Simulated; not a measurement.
Species: the radon ion Rn3+. Configuration: [Xe] 4f14 5d10 6p3 7s2 (not the ground configuration). All-electron calculation, Dirac Kohn-Sham, PBE, spin-unpolarised, spherical densities, finite nucleus; open shells fill j = l - 1/2 first; Fermi nuclear charge, rms radius 5.6915 fm. Program: a radial shooting solver on a logarithmic mesh with Libxc functionals.

Unscreened Slater integrals over Kohn-Sham orbitals (cm^-1). Large and small components are both included. Empty in this configuration: 6s1/2.

integral          value
F0(7s1/2,7s1/2)   55212
F0(7s1/2,6p3/2)   64924
G1(7s1/2,6p3/2)  8791.8
F0(7s1/2,6p1/2)   66080
G1(7s1/2,6p1/2)  6369.7
F0(7s1/2,5d5/2)   71139
G2(7s1/2,5d5/2)  3967.9
F0(7s1/2,6s1/2)   67285
G0(7s1/2,6s1/2)  3914.3
F0(6p3/2,6p3/2)   93032
F2(6p3/2,6p3/2)   51173
F0(6p3/2,6p1/2)   97264
G2(6p3/2,6p1/2)   51489
F0(6p3/2,5d5/2)  112800
F2(6p3/2,5d5/2)   38482
G1(6p3/2,5d5/2)   12537
G3(6p3/2,5d5/2)   11754
F0(6p3/2,6s1/2)  101550
G1(6p3/2,6s1/2)   61780
F0(6p1/2,6p1/2)  102460
F0(6p1/2,5d5/2)  122340
G3(6p1/2,5d5/2)   16869
F0(6p1/2,6s1/2)  107840
G1(6p1/2,6s1/2)   73792
F0(5d5/2,5d5/2)  184050
F2(5d5/2,5d5/2)   97589
F4(5d5/2,5d5/2)   66020
F0(5d5/2,6s1/2)  133660
G2(5d5/2,6s1/2)   26874
F0(6s1/2,6s1/2)  114500

Time and hardware: the calculation behind this needed 0.25 s (wall time) on one thread (processor not recorded).
